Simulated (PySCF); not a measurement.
Method: PySCF 2.14.0, delta-SCF UKS SCAN, pcX-2 on the ionised atom, pcseg-1 elsewhere, spin-free X2C. Geometries: PBE0-D3(BJ)/def2-SVP; isolated species, one conformer each. Values against the vacuum level. For 2p shells one spin-free hole was relaxed; a mean-field spin–orbit operator and the ground-state splitting of the three 2p orbitals were then diagonalised within the shell. The shell's mean is (2 × 2p3/2 + 2p1/2)/3, and the degeneracies 2j + 1 give areas of 2:1.

Question: Rank by computed Si 1s binding energy, lowest first.
A. Silicon in `C#C[SiH2]P`
B. Si2 in `[SiH3:1][SiH2:2][SiH2:3][SiH2:4][SiH3:5]`
C. Si3 in `[SiH3:1][SiH2:2][SiH:3]([SiH3:4])[SiH3:5]`
D. Silicon in `[SiH](OC)(OC)OC`

Answer: C (1845.51 eV), B (1845.82 eV), A (1846.95 eV), D (1847.97 eV).

From the lowest up, the atoms are bonded to: H and 3 Si (1845.51); 2 H and 2 Si (1845.82); C, 2 H and P (1846.95); 3 O and H (1847.97).

Question: Order these sites by rising Si 2p3/2 binding energy.
A. Si2 in `[SiH3:1][SiH2:2][SiH2:3][SiH2:4][SiH3:5]`
B. Si3 in `[SiH3:1][SiH2:2][SiH:3]([SiH3:4])[SiH3:5]`
C. Silicon in `C#C[SiH2]P`
D. Silicon in `O([SiH](OC)OC)C`

Answer: B (105.87 eV), A (106.14 eV), C (107.13 eV), D (107.77 eV).

The highest is bonded to 3 O and H, the lowest to H and 3 Si; the range is 1.90 eV.

Question: Order these sites by rising C 1s binding energy.
A. Carbon in `O([SiH](OC)OC)C`
B. C5 in `[F:1][B:2]([F:3])[C:4]1=[CH:5][GeH2:6][CH:7]=[CH:8]1`
C. C1 in `[CH:1]#[C:2][SiH2:3][PH2:4]`

Answer: B (290.09 eV), C (290.49 eV), A (292.36 eV).

From the lowest up, the atoms are bonded to: C (double bond), H and Ge (290.09); C (triple bond) and H (290.49); O and 3 H (292.36).

2 of these hole states are spin-contaminated (⟨S²⟩ up to 0.88, against 0.75; counted from 0.85) and less certain.

Cost: 5 timed runs behind this (inputs of 9 to 17 atoms) took 26 to 66 s of wall time each (median 51 s), on one thread of Arm Neoverse V2 (where recorded). Some hosts were shared, so the times are rough.
